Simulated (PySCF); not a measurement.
## Electronic structure of Ra⁺ (radium, charge +1) at the UHF level

Configuration: [Rn] 7s1, 2S determinant. Computed with PySCF 2.14 in aug-cc-pVTZ-X2C (10s9p7d4f, 100 functions), with the spin-free X2C one-electron Hamiltonian (Gaussian nucleus).

```
Total energy                        : -24971.564801 hartree
One-electron energy                 : -33968.9748 hartree
Hartree (Coulomb) energy            : 9438.4184 hartree
Exchange energy                     : -441.0084 hartree
⟨S²⟩                                : 0.7511
⟨L²⟩                                : 0.000
Sum of ⟨r⟩                          : 52.15 bohr
Sum of ⟨r²⟩                         : 81.51 bohr²
Langevin diamagnetic susceptibility : -64.6 ×10⁻⁶ cm³/mol
```

```json
{"shell": "1s α", "electrons": "1", "mean orbital energy (eV)": "-104493.3", "rms radius, mean of both spins (bohr)": "0.0163"}
{"shell": "1s β", "electrons": "1", "mean orbital energy (eV)": "-104493.3", "rms radius, mean of both spins (bohr)": "0.0163"}
{"shell": "2s α", "electrons": "1", "mean orbital energy (eV)": "-19376.6", "rms radius, mean of both spins (bohr)": "0.0661"}
{"shell": "2s β", "electrons": "1", "mean orbital energy (eV)": "-19376.6", "rms radius, mean of both spins (bohr)": "0.0661"}
{"shell": "2p α", "electrons": "3", "mean orbital energy (eV)": "-16444.6", "rms radius, mean of both spins (bohr)": "0.0617"}
{"shell": "2p β", "electrons": "3", "mean orbital energy (eV)": "-16444.6", "rms radius, mean of both spins (bohr)": "0.0617"}
{"shell": "3s α", "electrons": "1", "mean orbital energy (eV)": "-4891.5", "rms radius, mean of both spins (bohr)": "0.168"}
{"shell": "3s β", "electrons": "1", "mean orbital energy (eV)": "-4891.5", "rms radius, mean of both spins (bohr)": "0.168"}
{"shell": "3p α", "electrons": "3", "mean orbital energy (eV)": "-4052.3", "rms radius, mean of both spins (bohr)": "0.173"}
{"shell": "3p β", "electrons": "3", "mean orbital energy (eV)": "-4052.3", "rms radius, mean of both spins (bohr)": "0.173"}
{"shell": "3d α", "electrons": "5", "mean orbital energy (eV)": "-3219.2", "rms radius, mean of both spins (bohr)": "0.158"}
{"shell": "3d β", "electrons": "5", "mean orbital energy (eV)": "-3219.2", "rms radius, mean of both spins (bohr)": "0.158"}
{"shell": "4s α", "electrons": "1", "mean orbital energy (eV)": "-1248.1", "rms radius, mean of both spins (bohr)": "0.365"}
{"shell": "4s β", "electrons": "1", "mean orbital energy (eV)": "-1248.0", "rms radius, mean of both spins (bohr)": "0.365"}
{"shell": "4p α", "electrons": "3", "mean orbital energy (eV)": "-967.59", "rms radius, mean of both spins (bohr)": "0.391"}
{"shell": "4p β", "electrons": "3", "mean orbital energy (eV)": "-967.57", "rms radius, mean of both spins (bohr)": "0.391"}
{"shell": "4d α", "electrons": "5", "mean orbital energy (eV)": "-649.67", "rms radius, mean of both spins (bohr)": "0.411"}
{"shell": "4d β", "electrons": "5", "mean orbital energy (eV)": "-649.66", "rms radius, mean of both spins (bohr)": "0.411"}
{"shell": "4f α", "electrons": "7", "mean orbital energy (eV)": "-310.26", "rms radius, mean of both spins (bohr)": "0.420"}
{"shell": "4f β", "electrons": "7", "mean orbital energy (eV)": "-310.26", "rms radius, mean of both spins (bohr)": "0.420"}
{"shell": "5s α", "electrons": "1", "mean orbital energy (eV)": "-277.64", "rms radius, mean of both spins (bohr)": "0.779"}
{"shell": "5s β", "electrons": "1", "mean orbital energy (eV)": "-277.57", "rms radius, mean of both spins (bohr)": "0.779"}
{"shell": "5p α", "electrons": "3", "mean orbital energy (eV)": "-190.62", "rms radius, mean of both spins (bohr)": "0.874"}
{"shell": "5p β", "electrons": "3", "mean orbital energy (eV)": "-190.60", "rms radius, mean of both spins (bohr)": "0.874"}
{"shell": "5d α", "electrons": "5", "mean orbital energy (eV)": "-86.915", "rms radius, mean of both spins (bohr)": "1.06"}
{"shell": "5d β", "electrons": "5", "mean orbital energy (eV)": "-86.882", "rms radius, mean of both spins (bohr)": "1.06"}
{"shell": "6s α", "electrons": "1", "mean orbital energy (eV)": "-49.629", "rms radius, mean of both spins (bohr)": "1.80"}
{"shell": "6s β", "electrons": "1", "mean orbital energy (eV)": "-49.437", "rms radius, mean of both spins (bohr)": "1.80"}
{"shell": "6p α", "electrons": "3", "mean orbital energy (eV)": "-27.375", "rms radius, mean of both spins (bohr)": "2.21"}
{"shell": "6p β", "electrons": "3", "mean orbital energy (eV)": "-27.257", "rms radius, mean of both spins (bohr)": "2.21"}
{"shell": "7s α", "electrons": "1", "mean orbital energy (eV)": "-9.486", "rms radius, mean of both spins (bohr)": "4.78"}
```

Spin-orbit coupling, which splits the p, d and f shells strongly at this Z, is absent.

Densities and radii are taken from the X2C orbitals without a picture-change correction, which distorts them close to the nucleus.
